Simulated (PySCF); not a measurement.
**Finite-field polarisability of S⁻ (sulfur, charge -1)**

[Ne] 3s2 3p5, 2P determinant. Calculation: PySCF 2.14, in aug-cc-pVTZ-DK (6s5p3d2f, 50 functions); scalar relativity by spin-free X2C-1e. Frozen: [Ne]. Energy changes in a uniform field (μhartree):

| axis | F (au) | HF | MP2 | CCSD | CCSD(T) |
| --- | --- | --- | --- | --- | --- |
| x | 0.0025 | -98.425 | -105.954 | -105.715 | -107.623 |
| x | 0.005 | -393.820 | -423.973 | -423.033 | -430.676 |
| y | 0.0022 | -104.236 | -114.288 | -113.619 | -116.775 |
| y | 0.0044 | -417.204 | -457.426 | -454.788 | -467.419 |

By symmetry the remaining axis equals y.

Q: Derive α along x at CCSD(T) from the two fields.

A: With ΔE = −αF²/2 − γF⁴/24, α = −(16 ΔE(F) − ΔE(2F))/(6F²) = 34.43 bohr³.

Q: And the mean polarisability at each level?

A: The components xx, yy, zz at CCSD(T) are 34.43, 48.24, 48.24, the third axis being equal by symmetry to one of the two computed. Means: HF 39.21, MP2 42.78, CCSD 42.57, CCSD(T) 43.64 bohr³.

The polarisability of an anion needs two sets of diffuse s and p functions; this basis lacks them, so these values show the method and not the converged property.
